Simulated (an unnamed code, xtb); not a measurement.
# BrHNSi: where a starting geometry ends

The starting geometry of this gas-phase doublet has its atoms placed at random.

```
atom    x (Å)    y (Å)    z (Å)
  Br  -1.3109   0.4203  -0.8185
   N   1.4422   0.3309  -0.7433
  Si   0.0681  -1.4893   0.7103
   H  -0.8914  -1.3866  -0.8530
```

Task: Guess where an optimisation with r2SCAN-D4/def2-SVP ends from this start.

Result: It ends as `[N]=[SiH]Br`. Contacts that open: Br1–H4 (1.86 → 3.08 Å). Contacts that close: Br1–Si3 (2.81 → 2.20 Å), N2–Si3 (2.70 → 1.65 Å), Si3–H4 (1.84 → 1.49 Å).

The energy falls by 5.38 eV over 16 steps:

```
step  E − E(last) (eV)
   1             5.381
   3             3.551
   4             2.641
   6             2.394
   8             2.166
   9             1.715
  11             0.330
  13             0.016
  14             0.002
  16             0.000
```

Final geometry (Å):

```xyz
4

Br   -1.6382    0.7922   -0.8654
N     1.5329   -0.2371   -0.0956
Si   -0.0412   -0.6416   -0.3875
H    -0.5456   -2.0382   -0.3559
```

From the same start GFN2-xTB reaches the same bonding as this run.

From so rough a start the end depends on the optimiser's path, so another program may land elsewhere. No frequencies were run, so the end isn't proven a minimum. Open shells are spin-unrestricted. Run with the unnamed code, 2 min on 1 thread of Arm Neoverse V1 (shared host).
